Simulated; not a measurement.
**Strength of the C–Al bond: C3H10AlN → C3H7 + AlH(NH2)**

Species: C3H10AlN `C[CH](C)[AlH][NH2]`, singlet; C3H7 `C[CH]C`, doublet; AlH(NH2), doublet. 

Shapes, held fixed at every level: PBE0-D4/def2-TZVP. Flexible molecules stand in one conformer, not always the lowest. Programs: an electronic-structure code. The zero-point and thermal change to 298 K, harmonic and unscaled (PBE0-D4/def2-TZVP), is -13.0 kJ/mol.

```csv
level,kind,ΔH(298 K) (kJ/mol),less CCSD(T)/CBS estimate
HF/def2-SVP,Hartree–Fock,+195.1,-114.6
HF/def2-TZVPP,Hartree–Fock,+186.5,-123.2
r2SCAN-D4/def2-TZVPP,meta-GGA,+270.1,-39.6
wB97M-V/def2-TZVPP,range-separated hybrid,+313.0,+3.3
MP2/def2-TZVPP,perturbation theory,+313.6,+3.9
CCSD(T)/def2-SVP,coupled cluster or CI,+293.2,-16.5
CCSD(T)/def2-TZVPP,coupled cluster or CI,+301.1,-8.6
CCSD(T)/CBS estimate,coupled cluster or CI,+309.7,0.0
```

The highest level, CCSD(T)/CBS estimate, gives ΔH(298 K) = +309.7 kJ/mol; the levels span +186.5 to +313.6. The column of differences is taken from that level and isn't an error. Hartree–Fock misses the correlation of the pair that is broken and comes out low. No measured value is set beside it here. Open shells run unrestricted unless RO is named. The CBS estimate extrapolates MP2 from def2-TZVPP and def2-QZVPP and adds CCSD(T) − MP2 in the triple-zeta set, cores frozen.

Time and hardware: 15 of the runs behind this (inputs of 5 to 15 atoms) took 0.55 s to 6.4 min of wall time each (median 9.5 s), on 2 threads of AMD EPYC 7R13 (where recorded), plus one NVIDIA H100 GPU for 4 of the runs. Some hosts and some GPUs were shared, and the program was a development build.
